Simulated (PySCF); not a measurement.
**How methods differ on the ionisation energy of Pu⁸²⁺**

Pu⁸²⁺ [Ne] 3s2 → Pu⁸³⁺ [Ne] 3s1 [3s1/2^1, M_J = 1/2], as a difference of total energies. All numbers are calculated (PySCF 2.14, the two-component X2C-1e Hamiltonian, in an even-tempered Gaussian basis (17 s from 35 bohr⁻², ratio 2.4; 15 p from 45 bohr⁻², ratio 2.4; 4 d from 140 bohr⁻², ratio 2.6; 4 f from 220 bohr⁻², ratio 2.6)). Correlated levels: 1s2 frozen; the 50 highest virtual spinors dropped. "Screened" scales the spin-orbit matrix elements by Boettger's factors to mimic the two-electron term; Breit and QED terms are absent.

| method | ionisation energy (eV) |
| --- | --- |
| GHF (spin-free) | 12676.4 |
| GMP2 (spin-free) | 12679.5 |
| GHF (screened spin-orbit) | 12673.4 |
| GMP2 (screened spin-orbit) | 12677.5 |

**Question.** How much does correlation contribute at GMP2 (screened spin-orbit)?

**Answer.** 12677.5 − (12673.4) = 4.1 eV, measured against GHF (screened spin-orbit).

Breit and QED terms and the two-electron picture change are absent.

For comparison: 12660 ± 170 eV (theoretical estimate listed by NIST; NIST Atomic Spectra Database, ionization energies).
